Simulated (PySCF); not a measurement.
Isomers of C7H13N, mass 111.105 u with the commonest isotopes. Method: PBE0/pcSseg-1 in PySCF (dipole) on a GFN2-xTB geometry, gas phase. One conformer each, none proved a minimum here; rigid rotors.

Problem. Order these by rotational constant B, largest first.
A. `[CH3:1]/[CH:2]=[C:3](\[CH3:4])[CH2:5]/[CH:6]=[N:7]/[CH3:8]` with C2–C3–C5–C6 106°, C3–C5–C6–N7 101°
B. `[H]/[N:8]=[CH:7]/[C@@H:5]([CH2:4]/[CH:3]=[CH:2]/[CH3:1])[CH3:6]` with C2–C3–C4–C5 -113°, C3–C4–C5–C6 -63°, C4–C5–C7–N8 116°
C. `[CH2:1]=[N:2][CH2:3][C:4]([CH3:5])=[C:6]([CH3:7])[CH3:8]` with C1–N2–C3–C4 113°, N2–C3–C4–C5 -102°
D. `C/N=C1/CCC1(C)C`

Solution. D (1834 MHz), C (1378 MHz), B (1117 MHz), A (905.6 MHz).

Problem. Order these by dipole moment, largest first.
A. `C/N=C1/CCC1(C)C`
B. `[CH3:1]/[CH:2]=[C:3](\[CH3:4])[CH2:5]/[CH:6]=[N:7]/[CH3:8]` with C2–C3–C5–C6 106°, C3–C5–C6–N7 101°
C. `[H]/[N:8]=[CH:7]/[C@@H:5]([CH2:4]/[CH:3]=[CH:2]/[CH3:1])[CH3:6]` with C2–C3–C4–C5 -113°, C3–C4–C5–C6 -63°, C4–C5–C7–N8 116°

Solution. C (1.99 D), A (1.80 D), B (1.25 D).

Problem. Order these by radius of gyration √(Σ m r²/M), largest first.
A. `C/N=C1/CCC1(C)C`
B. `[CH2:1]=[N:2][CH2:3][C:4]([CH3:5])=[C:6]([CH3:7])[CH3:8]` with C1–N2–C3–C4 113°, N2–C3–C4–C5 -102°
C. `[H]/[N:8]=[CH:7]/[C@@H:5]([CH2:4]/[CH:3]=[CH:2]/[CH3:1])[CH3:6]` with C2–C3–C4–C5 -113°, C3–C4–C5–C6 -63°, C4–C5–C7–N8 116°
D. `[CH3:1]/[CH:2]=[C:3](\[CH3:4])[CH2:5]/[CH:6]=[N:7]/[CH3:8]` with C2–C3–C5–C6 106°, C3–C5–C6–N7 101°

Solution. D (2.372 Å), C (2.280 Å), B (2.118 Å), A (1.912 Å).

```
                 SMILES  point group  Ia (u·Å²)  Ib (u·Å²)  Ic (u·Å²)      κ  μa (D)  μb (D)  μc (D)
[H]/N=C/[C@H](C)C/C=C/C           C1     169.94     452.42     532.76  -0.83    1.62    0.25    1.14
        C/N=C1/CCC1(C)C      near Cs     189.46     275.49     347.50  -0.37    1.14    1.40    0.01
       C/C=C(\C)C/C=N/C           C1     110.94     558.07     580.92  -0.98    0.39    0.49    1.07
         C=NCC(C)=C(C)C           C1     162.04     366.72     468.46  -0.71    0.30    1.08    0.33
```

Cost: 4 timed runs behind this (PBE0/pcSseg-1 NMR shielding; inputs of 21 atoms) took 30 s to 2.2 min of wall time each, on one thread (processor not recorded).
